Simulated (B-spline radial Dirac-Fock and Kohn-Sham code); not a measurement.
Core-hole lifetimes of No⁷⁺

System: nobelium as No⁷⁺, [Rn] 5f9.

Model: independent-particle rates on relativistic LDA orbitals of the hole state (multipoles up to L = 3, Coulomb Auger matrix elements, transition energies from Dirac-Fock). Program: a radial B-spline solver.

Partial widths are in eV. Coster-Kronig decay leaves a hole in the same principal shell; its rates are the weakest part of the model, often 1.5 to 2.5 times too large and more for N holes. Holes without an open Auger channel, or with an unreliable SCF state, are not listed.

```tsv
hole	radiative	Auger	Coster-Kronig	total	fluorescence yield	lifetime (fs)
1s	137	2.54	0	139	0.982	0.00472
2s	4.23	2.40	11.2	17.9	0.237	0.0368
2p1/2	7.10	3.17	2.62	12.9	0.550	0.0510
2p3/2	5.79	5.18	0	11.0	0.528	0.0600
3s	0.226	1.91	17.7	19.9	0.0114	0.0331
3p1/2	0.231	2.00	13.9	16.1	0.0144	0.0409
3p3/2	0.262	3.07	9.21	12.5	0.0209	0.0525
3d3/2	0.360	4.22	0.223	4.81	0.0748	0.137
3d5/2	0.327	4.57	0	4.90	0.0668	0.134
4s	0.0165	0.650	11.4	12.1	0.00137	0.0545
4p1/2	0.0190	0.699	8.11	8.83	0.00215	0.0745
4p3/2	0.0127	0.825	7.76	8.59	0.00148	0.0766
4d3/2	0.00870	0.956	4.58	5.55	0.00157	0.119
4d5/2	0.00673	1.08	4.15	5.24	0.00128	0.126
4f5/2	0.000323	0.741	0	0.741	0.000436	0.888
4f7/2	0.000284	0.790	0	0.790	0.000360	0.833
```

Values without a named source are computed, but for edge energies of neutral atoms, which are taken from tables.
